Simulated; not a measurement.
Coupled-cluster diagnostics for Al(OMe)3 (C₃H₉AlO₃).

Geometry of the singlet (PBE0-D4/def2-SVP):

```xyz
16

Al   -0.001    0.001   -0.002
O    -0.999    0.706   -1.164
C    -2.213    1.377   -1.206
H    -2.658    1.528   -0.205
H    -2.948    0.819   -1.815
H    -2.093    2.372   -1.671
O     1.444   -0.733   -0.463
C     2.157   -0.966   -1.631
H     1.651   -0.572   -2.532
H     2.313   -2.049   -1.784
H     3.157   -0.498   -1.579
O    -0.451    0.030    1.622
C     0.057   -0.411    2.838
H    -0.659   -1.090    3.335
H     0.228    0.440    3.522
H     1.015   -0.953    2.734
```

Correlated methods freeze 11 core orbitals.

Question: Estimate the CCSD(T) correlation energy, the shares of MP2 and (T), T1 and the reference's ⟨S²⟩ for: charge 0, singlet, own geometry in def2-SVP; charge 1, doublet, vertical in def2-SVP; and the rough time on 2 threads of AMD EPYC 7R13 on a shared host and a share (18 GiB) of an NVIDIA H100 80GB HBM3.

Answer: 
```json
{"state": "charge 0, singlet, own geometry", "basis": "def2-SVP", "correlation (eV)": "-30.461", "MP2 share (%)": "92.2", "(T) share (%)": "2.3", "T1": "0.012", "⟨S²⟩ (pure)": "0.00 (0.00)", "wall time": "2.4 s"}
{"state": "charge 1, doublet, vertical", "basis": "def2-SVP", "correlation (eV)": "-29.701", "MP2 share (%)": "90.5", "(T) share (%)": "2.5", "T1": "0.042", "⟨S²⟩ (pure)": "0.76 (0.75)", "wall time": "3.7 s"}
```
Customary marks for T1 are 0.02 (closed shells), 0.045 (open shells) and about 0.05 (3d metals). T1 exceeds 0.02 in 1 of 2 rows and 0.045 in 0; the higher it lies, the less the single-reference result can be trusted.
